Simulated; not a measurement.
Input file:

```yaml
crystal:
  periodic: [false, false, false]
  atoms:
    - { symbol: Sn, position_ang: [-0.344444, -0.061059, 0.551554] }
    - { symbol: H, position_ang: [0.986607, -0.0188, 1.703591] }
    - { symbol: Cl, position_ang: [2.231537, 0.149262, 0.340388] }
    - { symbol: O, position_ang: [-1.103592, 1.491221, -0.374707] }
    - { symbol: H, position_ang: [-1.347064, 1.310939, -1.294272] }
    - { symbol: Cl, position_ang: [-0.930845, -1.870165, -0.829655] }
basis:
  gaussian: { orbitals: def2-SVP }
hamiltonian:
  xc: cam_b3lyp
  dispersion: d4
phonons: {}
```

Command:

```bash
$ dft run input.yaml --threads 2 --pin off --max-ram 3072MiB --backend cpu --events-out ev --progress --plain --runs-dir out
```

Hardware: 2 threads of Intel(R) Xeon(R) Platinum 8259CL CPU @ 2.50GHz (Skylake/Cascade Lake), on a shared host.

**Question.** Roughly how long does this run take, and how much memory?

**Answer.** 85 s, with a peak of 0.25 GiB, for 0 ionic steps.
